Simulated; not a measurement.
Bk V, configuration [Rn] 5f7. Calculated with a radial shooting solver on a logarithmic mesh with Libxc functionals: Dirac Kohn-Sham, PBEsol, spin-unpolarised, spherical densities, point nucleus; open shells are shared between the two j in proportion to 2j + 1.

Normalised radial functions P(r) = r R(r) (large component), r in bohr:

r           6d3/2    6d5/2
0.001276   0.0001   0.0000
0.002013   0.0002   0.0000
0.003175   0.0004   0.0002
0.00501    0.0012   0.0006
0.007841   0.0035   0.0021
0.01237    0.0100   0.0070
0.01952    0.0271   0.0212
0.03055    0.0653   0.0552
0.0482     0.1313   0.1187
0.07605    0.1809   0.1757
0.12       0.0852   0.1008
0.1878    -0.1727  -0.1493
0.2963    -0.1945  -0.2078
0.4675     0.2430   0.2065
0.7317     0.3053   0.3256
1.155     -0.3608  -0.2967
1.822     -0.7920  -0.7729
2.874     -0.5047  -0.5329
4.498     -0.1120  -0.1283
7.097     -0.0050  -0.0064

6d3/2 (empty): eigenvalue -35.236 eV, 3 radial nodes at r = 0.141, 0.372, 0.929 bohr, <r> = 2.13 bohr, 90 % of the charge inside 3.10 bohr. 6d5/2 (empty): eigenvalue -33.903 eV, 3 radial nodes at r = 0.147, 0.385, 0.962 bohr, <r> = 2.20 bohr, 90 % of the charge inside 3.20 bohr.

Timing: the run behind this needed 0.35 s (wall time) on one thread of Intel Xeon Platinum 8259CL. The host was shared with other jobs, which can slow a run.
